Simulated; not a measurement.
A geometry optimisation was started from the structure below. H6O2Si3, drawn as O=[Si]([SiH3])O[SiH3].

```xyz
11

Si     1.9802     0.2983    -0.1869
O     -1.2444    -2.7520    -0.3982
Si    -1.7933     0.4237     0.2987
Si    -0.5340    -1.3874    -0.0805
O      1.1749    -1.2313    -0.3714
H      3.4093     0.1394    -0.4934
H      1.8231     0.7709     1.1967
H      1.3857     1.2791    -1.1074
H     -1.0397     1.3791     1.1243
H     -3.0220     0.0274     1.0023
H     -2.1398     1.0529    -0.9842
```
Charge 0, spin multiplicity 1.

What does the optimisation end at, by PBE0-D3(BJ)/def2-TZVP, restricted as run?

After 53 energy evaluations the energy has fallen by 56.4 kJ/mol and the intended bonds are there. The end point (Cs): minimum.

Final geometry:
Bonds (Å): Si1–O5 1.648, Si1–H6 1.481, Si1–H7 1.480, Si1–H8 1.486, O2–Si4 1.514, Si3–Si4 2.338, Si3–H9 1.486, Si3–H10 1.480, Si3–H11 1.486, Si4–O5 1.610; angles (°): O5–Si1–H6 108.5, O5–Si1–H7 108.5, O5–Si1–H8 109.2, H6–Si1–H7 110.8, H6–Si1–H8 109.9, H7–Si1–H8 110.0, Si4–Si3–H9 108.3, Si4–Si3–H10 109.5, Si4–Si3–H11 108.2, H9–Si3–H10 110.9, H9–Si3–H11 108.9, H10–Si3–H11 110.9, O2–Si4–Si3 124.5, O2–Si4–O5 125.1, Si3–Si4–O5 110.4, Si1–O5–Si4 151.2.

Another start of this set ends 214.6 kJ/mol lower at this level (O1[SiH2]O[SiH2][SiH2]1; C2v). Bonds are judged by distance (1.2 times the sum of covalent radii, 1.32 for bridging hydrogen, 1.5 where pieces are held stiffly; atoms across a flat four-ring of two O, N, S or halogen bridges, and doubly bridged s-block atoms, are not joined).
